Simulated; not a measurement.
`CO[Si](F)F` radical, relaxed with UKS PBE0-D4/def2-TZVP in the Gaussian-basis code of the program from a PBE-D4/def2-SVP geometry. The force threshold is 0.005 eV/Å; the program also tests the step.

The species carries charge 0 and has multiplicity 2.

Start:

```xyz
8

C     1.067   -0.251    0.495
O     0.293    0.080   -0.651
Si   -1.225    0.764   -0.621
F    -1.865    0.485   -2.094
F    -2.145   -0.029    0.482
H     0.443   -0.660    1.319
H     1.806   -1.022    0.196
H     1.627    0.633    0.874
```

```json
{"step": "1", "energy (eV)": "-16439.4577", "largest force (eV/Å)": "1.364", "largest move (Å)": "0.000"}
{"step": "2", "energy (eV)": "-16439.5403", "largest force (eV/Å)": "0.845", "largest move (Å)": "0.028"}
{"step": "3", "energy (eV)": "-16439.5773", "largest force (eV/Å)": "0.114", "largest move (Å)": "0.033"}
{"step": "4", "energy (eV)": "-16439.5781", "largest force (eV/Å)": "0.038", "largest move (Å)": "0.009"}
{"step": "5 (rejected)", "energy (eV)": "-16439.5781", "largest force (eV/Å)": "0.136", "largest move (Å)": "0.018"}
{"step": "6", "energy (eV)": "-16439.5785", "largest force (eV/Å)": "0.013", "largest move (Å)": "0.009"}
{"step": "7", "energy (eV)": "-16439.5789", "largest force (eV/Å)": "0.031", "largest move (Å)": "0.022"}
{"step": "8", "energy (eV)": "-16439.5791", "largest force (eV/Å)": "0.021", "largest move (Å)": "0.009"}
{"step": "9", "energy (eV)": "-16439.5794", "largest force (eV/Å)": "0.022", "largest move (Å)": "0.047"}
{"step": "10", "energy (eV)": "-16439.5795", "largest force (eV/Å)": "0.028", "largest move (Å)": "0.023"}
{"step": "11", "energy (eV)": "-16439.5795", "largest force (eV/Å)": "0.006", "largest move (Å)": "0.004"}
{"step": "12", "energy (eV)": "-16439.5795", "largest force (eV/Å)": "0.004", "largest move (Å)": "0.003"}
```

End:

```xyz
8

C     1.065   -0.266    0.497
O     0.242   -0.011   -0.626
Si   -1.194    0.739   -0.621
F    -1.830    0.493   -2.052
F    -2.160    0.069    0.456
H     0.498   -0.728    1.309
H     1.850   -0.952    0.179
H     1.528    0.655    0.860
```

It took 33 s on 4 threads of an AMD EPYC 7B13 on a shared host, with 0.51 GiB of host memory at the peak.
